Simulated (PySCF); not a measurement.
Constitutional and geometric isomers with formula CH4B2O. Gas-phase values, no solvent. One relaxed conformer stands for each flexible species; it need not be the lowest. Strings in code marks are SMILES. All members: neutral, multiplicity 1. Level: B3LYP-D3(BJ)/def2-TZVP (PySCF), beside PBE-D3(BJ)/def2-TZVP // B3LYP-D3(BJ)/def2-TZVP (PySCF) at the same geometries. B3LYP has the VWN-RPA correlation part, as in Gaussian. 

```json
[
 {"species": "`B=BCO` (B–B–C–O torsion 143°, B–C–O–H torsion -6°)", "HOMO–LUMO gap, PBE (eV)": "-0.03", "HOMO–LUMO gap, B3LYP-D3(BJ) (eV)": "1.60"},
 {"species": "`B=BOC` (B–B–O–C torsion 1°)", "HOMO–LUMO gap, PBE (eV)": "0.01", "HOMO–LUMO gap, B3LYP-D3(BJ) (eV)": "1.64"},
 {"species": "`[H]/B=C/OB` (B–C–O–B torsion 0°, C–O–B–H torsion -180°)", "HOMO–LUMO gap, PBE (eV)": "2.20", "HOMO–LUMO gap, B3LYP-D3(BJ) (eV)": "withheld"},
 {"species": "`BBC=O` (H–B–B–C torsion 95°, B–B–C–O torsion 87°)", "HOMO–LUMO gap, PBE (eV)": "2.71", "HOMO–LUMO gap, B3LYP-D3(BJ) (eV)": "4.65"},
 {"species": "`BOB=C` (H–B–O–B torsion 10°, B–O–B–C torsion 157°)", "HOMO–LUMO gap, PBE (eV)": "2.86", "HOMO–LUMO gap, B3LYP-D3(BJ) (eV)": "4.33"},
 {"species": "`C=BBO` (C–B–B–O torsion 180°, B–B–O–H torsion 0°)", "HOMO–LUMO gap, PBE (eV)": "3.33", "HOMO–LUMO gap, B3LYP-D3(BJ) (eV)": "4.89"},
 {"species": "`CBB=O` (C–B–B–O torsion 13°)", "HOMO–LUMO gap, PBE (eV)": "4.45", "HOMO–LUMO gap, B3LYP-D3(BJ) (eV)": "6.44"}
]
```

Fit y = a + b·x, y being the HOMO–LUMO gap at the first level, to the 6 complete rows by least squares, with x = the PBE value in eV. Give a, b and the rms residual, and predict the withheld value.

Means of the 6 rows: x̄ = 2.2217, ȳ = 3.925 eV. Σ(x − x̄)² = 16.801 and Σ(x − x̄)(y − ȳ) = 17.575, so b = 1.046 and a = ȳ − b·x̄ = 1.601 eV. The rms residual is 0.177 eV. At x = 2.2 the line gives 3.90 eV. The run for `[H]/B=C/OB` (B–C–O–B torsion 0°, C–O–B–H torsion -180°) gave 3.90 eV, so the line is off by 0.00 eV, within twice the rms residual.

Codes: PySCF.
